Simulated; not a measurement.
The structure below was handed to an optimiser as a first guess. [W(O)F3]+ (intended: SMILES [O]=[W+]([F])([F])[F]), every atom displaced at random, sigma 0.10 A.

```xyz
5

W      0.0380     0.1605    -0.0022
O      1.0637     0.4777    -1.3812
F      0.9835    -0.8780     1.2941
F     -1.2036    -1.0148    -0.7316
F     -0.8816     1.2546     0.8210
```
Charge +1, spin multiplicity 1.

**Question.** What does the optimisation end at, by B3LYP (VWN5)/def2-TZVP with def2 ECPs, restricted as run?

**Answer.** After 5 energy evaluations the energy has fallen by 35.8 kcal/mol and the intended bonds are there. The end point (C3v): minimum.

Final geometry:
```xyz
5

W     -0.0166    -0.0093     0.0200
O      0.9857     0.5490    -1.1834
F      1.0359    -0.8792     1.1952
F     -1.2061    -1.1034    -0.7760
F     -0.7989     1.4429     0.7444
```

Spin–orbit coupling is left out, which matters for heavy atoms. Bonds are judged by distance (1.2 times the sum of covalent radii, 1.32 for bridging hydrogen, 1.5 where pieces are held stiffly; atoms across a flat four-ring of two O, N, S or halogen bridges, and doubly bridged s-block atoms, are not joined).
